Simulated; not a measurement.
Values are calculated unless marked as measured or tabulated.
All-electron atom: Pa I in [Rn] 5f2 6d1.5 7s1.5 (fractional occupations, a model configuration). Code: a radial shooting solver on a logarithmic mesh with Libxc functionals. Model: scalar-relativistic Kohn-Sham, PBE, spin-polarised, spherical densities, finite nucleus; open shells are filled with parallel spins first (spin-orbit coupling, left out, can overturn this in heavy ions); Fermi nuclear charge, rms radius 5.6995 fm.

Normalised radial functions P(r) = r R(r), r in bohr:

```
   r/bohr * 6p down, o 7s down (the largest magnitude, 0.863, reaches the edge; | marks zero, & curves that meet)
0.0006463                             &
0.0007585                             *o
0.0008901                             *o
 0.001053                             *o
 0.001236                             *o
  0.00145                             *o
 0.001702                             *o
 0.001997                             *o
 0.002343                             *o
  0.00275                             *o
 0.003253                             *o
 0.003817                             |&
  0.00448                             |&
 0.005257                             |&
 0.006169                             |&
 0.007239                             |&
 0.008496                             |o*
  0.01005                             |o*
  0.01179                             |o *
  0.01384                             o  *
  0.01624                             o   *
  0.01906                            o|   *
  0.02237                            o|    *
  0.02625                            o|    *
  0.03105                           o |    *
  0.03644                           o |    *
  0.04276                           o |   *
  0.05018                            o| *
  0.05888                            o*
   0.0691                           * o
  0.08109                         *   | o
  0.09592                       *     | o
   0.1126                      *      |  o
   0.1321                       *     | o
    0.155                          *  |o
   0.1819                            o| *
   0.2135                          o  |     *
   0.2505                         o   |        *
   0.2963                          o  |        *
   0.3478                            o|    *
   0.4081                            *| o
   0.4789                     *       |    o
    0.562                *            |    o
   0.6595               *             |   o
    0.774                    *        o
   0.9156                         o   |*
    1.074                      o      |          *
    1.261                     o       |                    *
     1.48                       o     |                         *
    1.736                            o|                          *
    2.038                             |    o                  *
    2.391                             |         o        *
    2.829                             |            * o
    3.319                             |       *        o
    3.895                             |   *            o
    4.571                             | *            o
    5.364                             |*          o
    6.295                             *        o
    7.387                             *     o
    8.739                             *  o
    10.26                             * o
    12.03                             *o
    14.12                             &
```

6p down: eigenvalue -21.065 eV, 4 radial nodes at r = 0.0604, 0.172, 0.397, 0.906 bohr, <r> = 1.87 bohr, 90 % of the charge inside 2.70 bohr. 7s down: eigenvalue -3.288 eV, 6 radial nodes at r = 0.0157, 0.0643, 0.165, 0.363, 0.775, 1.80 bohr, <r> = 4.30 bohr, 90 % of the charge inside 6.37 bohr.

Timing: the run behind this took 0.26 s on one thread (processor not recorded).
